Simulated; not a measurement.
Isomers of CHNS. All species are isolated molecules in the gas phase. Strings in code marks are SMILES.

Quantity: electronic energy of isomers of CHNS relative to `N=C=S`, in kJ/mol.

Species formed or compared: `N#CS` (neutral, multiplicity 1), with this geometry (Å):

```xyz
4

N      1.7627    -0.2697     0.0053
C      0.6629     0.0814     0.0018
S     -0.9134     0.6972    -0.0034
H     -1.5122    -0.5089    -0.0038
```

**Question.** Predict the electronic energy of isomers of CHNS relative to `N=C=S` from frozen-core CCSD(T) with HF/cc-pVQZ and the correlation energy extrapolated as X^-3 from cc-pVTZ and cc-pVQZ // B3LYP-D3(BJ)/def2-TZVP.

**Answer.** 34.06 kJ/mol.
